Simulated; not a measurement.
Pb LXVII, configuration [Ne] 3s1 3p4 4p1 (not the ground configuration).

Method: scalar-relativistic Kohn-Sham, PBE, spin-polarised, spherical densities, point nucleus; open shells are filled with parallel spins first (spin-orbit coupling, left out, can overturn this in heavy ions); computed with a radial shooting solver on a logarithmic mesh with Libxc functionals.

Energy parts (eV):
| part | energy |
|---|---|
| total | -424722.60 |
| kinetic | 495266.90 |
| electron-nucleus | -953523.60 |
| Hartree | 38613.14 |
| exchange-correlation | -5079.03 |

Orbitals (lengths in bohr, moments of r in powers of bohr; r(max) is where P^2 peaks):
orbital,occ.,eigenvalue (eV),r(max),<r^2>
1s up,1,-93774.11,0.009836,0.0003567
1s down,1,-93758.91,0.009835,0.0003567
2s up,1,-21185.86,0.05685,0.005302
2s down,1,-21174.48,0.05686,0.005298
2p up,3,-18973.11,0.04728,0.004488
2p down,3,-18958.90,0.04731,0.004485
3s up,1,-8465.812,0.1539,0.03007
3s down,0,-8420.147,0.1539,0.03012
3p up,3,-7819.567,0.1521,0.03002
3p down,1,-7774.564,0.1521,0.03007
4p up,1,-4213.310,0.3120,0.1078
4p down,0,-4187.947,0.3123,0.1080

The highest occupied level is 4p up at -4213.3 eV. The configuration is held as typed, so some empty levels lie below it. Summed over all electrons, <r^2> = 0.2962 bohr^2, which gives a Langevin (diamagnetic) susceptibility term of -0.235 x 10^-6 cm^3/mol. The density falls to 0.001 e/bohr^3 at r = 0.72 bohr. Spin moment in Bohr magnetons: 4.

Timing: the calculation behind this needed 0.13 s of wall time on one thread (processor not recorded).
